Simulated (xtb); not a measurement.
Intended: F₅Ta, triplet, at a GFN2-xTB geometry (such geometries of metal compounds can be far from the true shape) (the multiplicity is a formal guess), GFN2-xTB with ALPB(water) in xtb 6.7.1.

The xtb input:
```
$ xtb mol.xyz --gfn 2 --chrg 0 --uhf 2 --alpb water --json

# file mol.xyz
7

Ta    0.14928077    0.14534800   -0.05802222
F     1.29439742   -0.62143800    1.14292204
F    -1.06086421    0.84881883   -1.23369136
F    -0.48460091    1.24980668    1.25342167
F     0.71813412   -1.02242585   -1.34419099
F    -1.67789932   -1.63369544    0.65216329
```

The log (banner, timings and long lists left out):

```
########################################################################
[ERROR] Program stopped due to fatal error
-2- reading geometry input 'mol.xyz' failed
-1- Error: Atom number missmatch in xyz file
 --> mol.xyz:1:1
  |
1 | 7
  | ^ found 6 atoms in input
  |
########################################################################
```

Task: What went wrong, and how is it mended?

Result: The first line of the XYZ file counts one atom too many. The program stops before any SCF cycle: `-1- Error: Atom number missmatch in xyz file`. Mend: give the true count.
```diff
 # file mol.xyz
-7
+6
```
The mended run converges to -25.80480 Eh.
